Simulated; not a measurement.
Values are calculated unless marked as measured or tabulated.
All-electron atom: Rb V in [Ar] 3d8 4s2 4p3 4f2 (not the ground configuration). Level of theory: scalar-relativistic Kohn-Sham, PBE, spin-polarised, spherical densities, finite nucleus; open shells are filled with parallel spins first (spin-orbit coupling, left out, can overturn this in heavy ions); Fermi nuclear charge, rms radius 4.2036 fm (a radial shooting solver on a logarithmic mesh with Libxc functionals).

X-ray form factor f0, the Fourier transform of the density (f0(0) = 33):

sin(theta)/lambda (1/angstrom)  f0 (electrons)
0.05                                    32.476
0.1                                     31.118
0.15                                    29.356
0.2                                     27.523
0.25                                    25.759
0.3                                     24.107
0.4                                     21.172
0.5                                     18.713
0.6                                     16.612
0.8                                     13.072
1                                       10.286
1.25                                     7.941
1.5                                      6.596
2                                        5.208

Run time: the calculation behind this needed 0.18 s of wall time on one thread (processor not recorded).
